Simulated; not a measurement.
Values are calculated unless marked as measured or tabulated.
Task: Th+, configuration [Rn] 6d1 7s2 (the NIST ground configuration). Level of theory: scalar-relativistic Kohn-Sham, LDA (Slater exchange, Perdew-Zunger correlation), spin-polarised, spherical densities, finite nucleus; open shells are filled with parallel spins first (spin-orbit coupling, left out, can overturn this in heavy ions); Fermi nuclear charge, rms radius 5.7848 fm (a radial shooting solver on a logarithmic mesh with Libxc functionals). Some entries of the table are withheld. Estimate them.

orbital,occ.,eigenvalue (eV),r(max) (bohr),<1/r> (bohr^-1)
1s down,1,-109835.8,0.008461,117.8
1s up,1,-109835.8,0.008461,117.8
2s up,1,-20377.72,0.05000,27.76
2s down,1,-20377.70,0.05000,27.76
2p up,3,-17074.58,0.04244,23.48
2p down,3,-17074.57,0.04244,23.48
3s up,1,-5113.088,0.1413,10.25
3s down,1,-5113.079,0.1413,10.25
3p up,3,-4190.324,0.1435,9.041
3p down,3,-4190.315,0.1435,9.041
3d up,5,-3358.066,0.1171,8.412
3d down,5,-3358.054,0.1171,8.412
4s up,1,-1290.294,0.3151,4.468
4s down,1,-1290.279,0.3151,4.468
4p up,3,-988.3317,0.3357,3.952
4p down,3,-988.3170,0.3357,3.952
4d up,5,-674.0726,0.3391,3.569
4d down,5,-674.0556,0.3391,3.569
4f up,7,-337.3695,0.2959,3.221
4f down,7,-337.3515,0.2959,3.221
5s up,1,-290.5548,0.6594,1.998
5s down,1,-290.5096,0.6594,1.998
5p up,3,-198.1486,0.7323,1.727
5p down,3,-198.1041,0.7323,1.727
5d up,5,-98.5565,0.8345,1.421
5d down,5,-98.5066,0.8345,1.421
6s up,1,-53.6403,1.409,0.8597
6s down,1,-53.4371,1.408,0.8617
6p up,3,(1),1.672,(2)
6p down,3,(3),1.669,(4)
7s up,1,-10.4429,3.323,0.3425
7s down,1,-10.1153,3.344,0.3382
6d up,1,-9.8873,(5),0.4481
6d down,0,-9.4678,(6),0.4461

Result: 
(1) 6p up eigenvalue (eV): -30.9375
(2) 6p up <1/r> (bohr^-1): 0.6937
(3) 6p down eigenvalue (eV): -30.6103
(4) 6p down <1/r> (bohr^-1): 0.6962
(5) 6d up r(max) (bohr): 2.358
(6) 6d down r(max) (bohr): 2.354

Run time: the calculation behind this took 0.4 s (wall time) on one thread (processor not recorded).
